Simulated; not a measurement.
Values are calculated unless marked as measured or tabulated.
Species: In18+. Configuration: [Ar] 3d10 4s2 4p0.75 4d0.25 (fractional occupations, a model configuration). Code: a radial shooting solver on a logarithmic mesh with Libxc functionals. Model: Dirac Kohn-Sham, LDA (Slater exchange, VWN5 correlation), spin-unpolarised, spherical densities, finite nucleus; open shells fill j = l - 1/2 first; Fermi nuclear charge, rms radius 4.6156 fm.

Normalised radial functions P(r) = r R(r) (large component), r in bohr:

```
   r/bohr * 3p3/2, o 4p1/2 (the largest magnitude, 1.8, reaches the edge; | marks zero, & curves that meet)
 0.004009                             &
 0.005839                             o*
 0.008437                             |&
  0.01229                             | &
   0.0179                             |  o*
  0.02586                             |   o  *
  0.03766                             |     o    *
  0.05485                             |       o      *
  0.07925                             |      o       *
   0.1154                             | o     *
   0.1681                    * o      |
   0.2429     *           o           |
   0.3538  *                     o    |
   0.5152             *               |           o
   0.7444                         *   |                   o
    1.084                             *           o
    1.579                             * o
    2.282                             &
```

3p3/2: eigenvalue -1097.6 eV, 1 radial node at r = 0.140 bohr, <r> = 0.346 bohr, 90 % of the charge inside 0.519 bohr. 4p1/2: eigenvalue -479.95 eV, 2 radial nodes at r = 0.128, 0.398 bohr, <r> = 0.760 bohr, 90 % of the charge inside 1.09 bohr.

Cost: the calculation behind this needed 0.15 s of wall time on one thread (processor not recorded).
